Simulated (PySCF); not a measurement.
Al(H)2(Me)(MeCN) (C3H8AlN), SMILES CC#N.[CH3][AlH2] (of its parts, which are bonded in the computed structure), neutral, multiplicity 1.

The structure is a stationary point at B3LYP-D3(BJ)/def2-SVP. The structure was generated by enumeration; whether it is a known compound was not checked.

Computed with PBE/def2-TZVP (PySCF).

Gas-phase values at a fixed geometry.

```json
{
 "total_energy": "-416.00589 hartree",
 "highest_occupied_level": "-5.65 eV",
 "lowest_empty_level": "-1.85 eV",
 "orbital_gap": "3.80 eV",
 "dipole_moment": "7.89 D",
 "quadrupole, principal values (traceless, Buckingham form, about the centre of nuclear charge)": "-9.54, -7.49, 17.04 D·Å",
 "mean_static_polarisability": "79.9 bohr³ (11.84 Å³)",
 "polarisability_principal_values": "62.4, 69.9, 107.3 bohr³"
}
```
